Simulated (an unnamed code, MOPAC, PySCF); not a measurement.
Isomers of CH6N2Si. All species are isolated molecules in the gas phase. One relaxed conformer stands for each flexible species; it need not be the lowest. Strings in code marks are SMILES.

Quantity: vertical ionisation energy (energy after one electron is removed minus that of the parent at the parent's geometry), in eV. The restricted reference of `N/C=[SiH]\N` is unstable towards unrestricted orbitals.

Level 1: frozen-core CCSD(T)/cc-pVTZ // PBE0-D4/def2-TZVP (unnamed code)
Level 2: PBE-D3(BJ)/def2-TZVP // PBE0-D4/def2-TZVP (PySCF)
Level 3: minus the HOMO energy of PBE0-D4/def2-TZVP (PySCF)
Level 4: minus the HOMO energy of PM7 // PBE0-D4/def2-TZVP (MOPAC)

| species | level 2 | level 3 | level 4 |
|---|---|---|---|
| `N/C=[SiH]\N` | 6.96 | 4.94 | 7.78 |

Q: What does level 1 give for each?

A: 
- `N/C=[SiH]\N`: 6.97
